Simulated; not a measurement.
Dynamic dipole polarisability and lines of the curium ion Cm17+, [Xe] 4f14 5d10 6s1. Calculated with a radial shooting solver on a logarithmic mesh with Libxc functionals: scalar-relativistic Kohn-Sham, LB94 model potential, spin-polarised, spherical densities, finite nucleus; open shells are filled with parallel spins first (spin-orbit coupling, left out, can overturn this in heavy ions); Fermi nuclear charge, rms radius of each element as measured or else 0.836 A^(1/3) + 0.57 fm. Time-dependent linear response with the Hartree and adiabatic LDA kernel, continuum included through the Sternheimer equations, no spin-orbit coupling, so fine structure and intercombination lines are absent. Lines are the poles of the dipole polarisability below minus the highest occupied eigenvalue, found on a grid refined at the orbital gaps; the lowest seven at most are given, and weak or close lines can be missed. The first line takes the name of the lowest orbital gap if no other gap lies below it; otherwise a line is named after a gap within 0.6 % of it, if that gap stands alone.

| photon energy (eV) | alpha (bohr^3) |
|---|---|
| 0 | 0.7338 |
| 16.921 | 0.7783 |
| 39.483 | 1.297 |
| 62.045 | 0.007812 |
| 84.606 | 0.4485 |
| 107.17 | 0.7053 |
| 129.73 | 1.225 |

Lines (eV, oscillator strength): 49.209 (25.20 nm, 6s-6p), f = 0.970; 132.17 (9.380 nm, unassigned), f = 0.0187; 148.53 (8.347 nm, unassigned), f = 0.0890. Higher lines, where found, are left out when the end of the mesh affects them. Those listed give 41 % of the static polarisability (sum of f/w^2). Orbital energy gaps for comparison: 6s-6p 47.931 eV; 5d-5f down 129.72 eV; 5d-5f 130.00 eV; 5d-6p down 146.91 eV; 5d-6p 147.30 eV.

Time and hardware: the run behind this took 26 s on one thread (processor not recorded).
